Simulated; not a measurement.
Ra2+, configuration [Hg] 6p5 7p1 (not the ground configuration). Calculated with a radial shooting solver on a logarithmic mesh with Libxc functionals: scalar-relativistic Kohn-Sham, PBE, spin-polarised, spherical densities, finite nucleus; open shells are filled with parallel spins first (spin-orbit coupling, left out, can overturn this in heavy ions); Fermi nuclear charge, rms radius 5.7211 fm.

Radial electron density D(r) = 4 pi r^2 rho(r):

```
   r/bohr * D(r) (the largest magnitude, 170, reaches the edge; | marks zero)
 0.001761 |           *
 0.002425 |                *
  0.00334 |                       *
 0.004637 |                              *
 0.006385 |                                    *
 0.008793 |                                       *
  0.01211 |                                      *
  0.01681 |                                   *
  0.02315 |                                     *
  0.03188 |                                              *
   0.0439 |                                                      *
  0.06095 |                                                *
  0.08393 |                                           *
   0.1156 |                                                   *
   0.1592 |                                            *
    0.221 |                              *
   0.3043 |                                    *
    0.419 |                          *
   0.5771 |            *
   0.8011 |         *
    1.103 |    *
    1.519 |  *
    2.092 |*
    2.904 *
        4 *
    5.508 *
    7.585 *
    10.53 *
```

D(r) has 4 maxima, at r = 0.00937, 0.0450, 0.125, 0.314 bohr, and minima at 0.0185, 0.0800, 0.225 bohr, inside which lie 1.85, 10.93, 30.14 electrons.

Cost: the calculation behind this took 0.32 s on one thread (processor not recorded).
